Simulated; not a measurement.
Reaction (redistribution): `[Cl][GeH]` + `C[O][Zn][O][SiH3]` → `[SiH3][O][Ge][Cl]` + `C[O][ZnH]`

Isolated molecules relaxed with PBE0-D4/def2-TZVP; ΔE leaves out vibrations. CCSD(T)/CBS is the MP2 limit (def2-TZVPP, def2-QZVPP) plus CCSD(T) − MP2 in def2-TZVPP, frozen cores. DFT in def2-TZVPP. For Ge outer-core shells are correlated without core-valence functions, which leaves a few kJ/mol of doubt a bond. Scalar relativity is left out up to krypton. One conformer a species, not always the lowest.

CCSD(T)/CBS gives -74.3 kJ/mol.

(1) Another level gave -80.6 kJ/mol. Which?
A. B97M-V/def2-TZVPP
B. revPBE-D4/def2-TZVPP
C. r2SCAN0/def2-TZVPP
D. SCS-MP2/def2-TZVPP

Largest T1 diagnostic among the species: 0.017.

## Answers

(1) C. r2SCAN0 -80.6, B97M-V -85.1, SCS-MP2/def2-TZVPP -75.8, revPBE-D4 -91.5 kJ/mol.

The D4 term adds −7.7 kJ/mol with B3LYP and −4.0 kJ/mol with PBE0; it sums over pairs of atoms, weighted by their polarisabilities, and B3LYP, whose exchange is more repulsive, gets the larger term. In def2-TZVPP, CCSD(T) changes the Hartree–Fock value by −13.8 kJ/mol (the triples alone add −4.4 kJ/mol) and MP2 by −18.9 kJ/mol. From r2SCAN to r2SCAN0 (25 % exact exchange), in def2-TZVPP and without D4, ΔE moves by +5.6 kJ/mol.

B3LYP here is the variant with VWN-RPA as its local correlation; programs differ in this.

Wall-clock times of runs on species here (3 to 11 atoms): revPBE-D4/def2-TZVPP single point (4 runs), 0.35 to 2.9 s each on 2 to 4 threads, plus one NVIDIA H100 GPU for one of the runs; CCSD(T)/def2-TZVPP single point (2 runs), 1.1 s to 2.1 min each on 2 to 4 threads. They ran on AMD EPYC 7R13 or Arm Neoverse V2 (where recorded). Some hosts and some GPUs were shared, so the times are rough. The program was a development build.
